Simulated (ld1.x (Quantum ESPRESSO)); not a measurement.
## BP86 TM dataset for dysprosium, scalar-relativistic all-electron reference.

ld1.x (Quantum ESPRESSO) 7.5 input, shortened:

```
&input
   title='Dy', zed=66., rel=1, dft='BP', iswitch=3,
   config='[Xe] 4f10 5d0 6s2 6p0'
 /
 &inputp
   pseudotype=2, tm=.true., lloc=3,
   nlcc=.true.
 /
4
5S  1  0   2.00   0.00  1.20  1.20  0.0
5P  2  1   6.00   0.00  2.30  2.30  0.0
4D  3  2  10.00   0.00  0.30  0.30  0.0
4F  4  3  10.00   0.00  0.60  0.60  0.0
 &test
   configts(1)='4d10 4f10 5s2 5p6 5d0 6s2 6p0'
 /
```

Occupied shells without a wave of their own: 6s. They enter only through the test configuration that unscreens the potential, and ld1.x also counts them in the model core charge.

All-electron outer shells of the reference configuration (BP86, scalar-relativistic, ld1.x):

| shell | level (eV) | outermost node (bohr) | outermost maximum (bohr) |
| --- | --- | --- | --- |
| 4s | -393.52 | 0.28 | 0.50 |
| 4p | -291.71 | 0.28 | 0.51 |
| 4d | -153.11 | 0.26 | 0.53 |
| 5s | -49.03 | 0.63 | 1.16 |
| 5p | -25.45 | 0.67 | 1.33 |
| 6s | -3.89 | 1.57 | 3.44 |
| 4f | -3.22 | – | 0.54 |
| 5d | -1.30 | 0.76 | 2.11 |
| 6p | -1.24 | 1.93 | 4.76 |

**Question.** Is a potential produced?

**Answer.** No. ld1.x (Quantum ESPRESSO) 7.5 stopped with "run_pseudo: Errors in PS-KS equation": the pseudo-atom solver did not find the valence states with the expected number of nodes, which is the usual sign of a ghost state.

Cost: the run behind this lasted 1 s of wall time on one thread (processor not recorded).
